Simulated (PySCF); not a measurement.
Isomers of C6H13OPS, mass 164.042 u with the commonest isotopes. Computed with PBE0/pcSseg-1 in PySCF (dipole) on a GFN2-xTB geometry, gas phase. One conformer each, none proved a minimum here; rigid rotors.

Question: Order these by rotational constant B, smallest first.
A. `[CH3:1][S:2][CH2:3][P:4]1[CH2:5][CH2:6][O:7][CH2:8][CH2:9]1` with C1–S2–C3–P4 -67°, S2–C3–P4–C5 -74°, C3–P4–C5–C6 -155°, P4–C5–C6–O7 65°, C5–C6–O7–C8 -65°, C6–O7–C8–C9 66°
B. `[CH3:1][C:2](=[O:3])[P@@H:4](=[S:5])[CH2:6][CH:7]([CH3:8])[CH3:9]` with C1–C2–P4–S5 73°, C2–P4–C6–C7 -167°, P4–C6–C7–C8 175°
C. `[CH3:1][S:2][CH2:3][P@@:4]1(=[O:5])[CH2:6][CH2:7][C@@H:8]1[CH3:9]` with C1–S2–C3–P4 57°, S2–C3–P4–O5 -93°, C3–P4–C6–C7 92°, P4–C6–C7–C8 17°, C6–C7–C8–C9 95°, C3–P4–C8–C7 -91°
D. `[CH3:1][O:2][C@@H:3]1[CH2:4][CH2:5][CH2:6][P@:7]1([CH3:8])=[S:9]` with C1–O2–C3–C4 -163°, O2–C3–C4–C5 -76°, C3–C4–C5–C6 -53°, C4–C5–C6–P7 37°, C5–C6–P7–C8 -115°
E. `[CH3:1][O:2][CH2:3][P:4]1[CH2:5][CH2:6][S:7][CH2:8][CH2:9]1` with C1–O2–C3–P4 -67°, O2–C3–P4–C5 -67°, C3–P4–C5–C6 -162°, P4–C5–C6–S7 72°, C5–C6–S7–C8 -62°, C6–S7–C8–C9 62°

Answer: A (599.9 MHz), E (629.7 MHz), B (707.3 MHz), C (778.7 MHz), D (1184 MHz).

Question: Order these by rotational constant C, largest first.
A. `[CH3:1][C:2](=[O:3])[P@@H:4](=[S:5])[CH2:6][CH:7]([CH3:8])[CH3:9]` with C1–C2–P4–S5 73°, C2–P4–C6–C7 -167°, P4–C6–C7–C8 175°
B. `[CH3:1][O:2][C@@H:3]1[CH2:4][CH2:5][CH2:6][P@:7]1([CH3:8])=[S:9]` with C1–O2–C3–C4 -163°, O2–C3–C4–C5 -76°, C3–C4–C5–C6 -53°, C4–C5–C6–P7 37°, C5–C6–P7–C8 -115°
C. `[CH3:1][O:2][CH2:3][P:4]1[CH2:5][CH2:6][S:7][CH2:8][CH2:9]1` with C1–O2–C3–P4 -67°, O2–C3–P4–C5 -67°, C3–P4–C5–C6 -162°, P4–C5–C6–S7 72°, C5–C6–S7–C8 -62°, C6–S7–C8–C9 62°
D. `[CH3:1][S:2][CH2:3][P@@:4]1(=[O:5])[CH2:6][CH2:7][C@@H:8]1[CH3:9]` with C1–S2–C3–P4 57°, S2–C3–P4–O5 -93°, C3–P4–C6–C7 92°, P4–C6–C7–C8 17°, C6–C7–C8–C9 95°, C3–P4–C8–C7 -91°
E. `[CH3:1][CH2:2][P:3]1(=[O:4])[CH2:5][CH2:6][S:7][CH2:8][CH2:9]1` with C1–C2–P3–O4 53°, C2–P3–C5–C6 173°, P3–C5–C6–S7 -69°, C5–C6–S7–C8 67°, C6–S7–C8–C9 -67°

Answer: B (847.4 MHz), E (720.0 MHz), D (700.2 MHz), A (589.3 MHz), C (565.2 MHz).

Question: Order these by rotational constant A, largest first.
A. `[CH3:1][O:2][CH2:3][P:4]1[CH2:5][CH2:6][S:7][CH2:8][CH2:9]1` with C1–O2–C3–P4 -67°, O2–C3–P4–C5 -67°, C3–P4–C5–C6 -162°, P4–C5–C6–S7 72°, C5–C6–S7–C8 -62°, C6–S7–C8–C9 62°
B. `[CH3:1][S:2][CH2:3][P@@:4]1(=[O:5])[CH2:6][CH2:7][C@@H:8]1[CH3:9]` with C1–S2–C3–P4 57°, S2–C3–P4–O5 -93°, C3–P4–C6–C7 92°, P4–C6–C7–C8 17°, C6–C7–C8–C9 95°, C3–P4–C8–C7 -91°
C. `[CH3:1][CH2:2][P:3]1(=[O:4])[CH2:5][CH2:6][S:7][CH2:8][CH2:9]1` with C1–C2–P3–O4 53°, C2–P3–C5–C6 173°, P3–C5–C6–S7 -69°, C5–C6–S7–C8 67°, C6–S7–C8–C9 -67°
D. `[CH3:1][C:2](=[O:3])[P@@H:4](=[S:5])[CH2:6][CH:7]([CH3:8])[CH3:9]` with C1–C2–P4–S5 73°, C2–P4–C6–C7 -167°, P4–C6–C7–C8 175°
E. `[CH3:1][O:2][C@@H:3]1[CH2:4][CH2:5][CH2:6][P@:7]1([CH3:8])=[S:9]` with C1–O2–C3–C4 -163°, O2–C3–C4–C5 -76°, C3–C4–C5–C6 -53°, C4–C5–C6–P7 37°, C5–C6–P7–C8 -115°

Answer: A (2749 MHz), C (2335 MHz), B (2281 MHz), D (1758 MHz), E (1314 MHz).

```json
{"SMILES": "CSC[P@@]1(=O)CC[C@@H]1C", "point group": "C1", "Ia (u·Å²)": "221.56", "Ib (u·Å²)": "649.03", "Ic (u·Å²)": "721.81", "κ": "-0.90", "μa (D)": "0.78", "μb (D)": "2.30", "μc (D)": "0.42"}
{"SMILES": "CCP1(=O)CCSCC1", "point group": "C1", "Ia (u·Å²)": "216.48", "Ib (u·Å²)": "638.69", "Ic (u·Å²)": "701.92", "κ": "-0.91", "μa (D)": "1.01", "μb (D)": "0.19", "μc (D)": "2.88"}
{"SMILES": "COCP1CCSCC1", "point group": "C1", "Ia (u·Å²)": "183.86", "Ib (u·Å²)": "802.51", "Ic (u·Å²)": "894.19", "κ": "-0.94", "μa (D)": "1.15", "μb (D)": "0.92", "μc (D)": "0.70"}
{"SMILES": "CC(=O)[P@@H](=S)CC(C)C", "point group": "C1", "Ia (u·Å²)": "287.46", "Ib (u·Å²)": "714.49", "Ic (u·Å²)": "857.57", "κ": "-0.80", "μa (D)": "0.42", "μb (D)": "1.80", "μc (D)": "3.21"}
{"SMILES": "CO[C@@H]1CCC[P@]1(C)=S", "point group": "C1", "Ia (u·Å²)": "384.74", "Ib (u·Å²)": "426.80", "Ic (u·Å²)": "596.41", "κ": "0.44", "μa (D)": "2.99", "μb (D)": "2.19", "μc (D)": "2.67"}
{"SMILES": "CSCP1CCOCC1", "point group": "C1", "Ia (u·Å²)": "180.28", "Ib (u·Å²)": "842.44", "Ic (u·Å²)": "907.89", "κ": "-0.96", "μa (D)": "0.19", "μb (D)": "1.28", "μc (D)": "0.56"}
```

Run times: 6 timed runs behind this (PBE0/pcSseg-1 NMR shielding; inputs of 22 atoms) took 49 s to 2.6 min of wall time each (median 67 s), on one thread of Arm Neoverse N1 or Arm Neoverse V2 (where recorded). Some hosts were shared with other jobs.
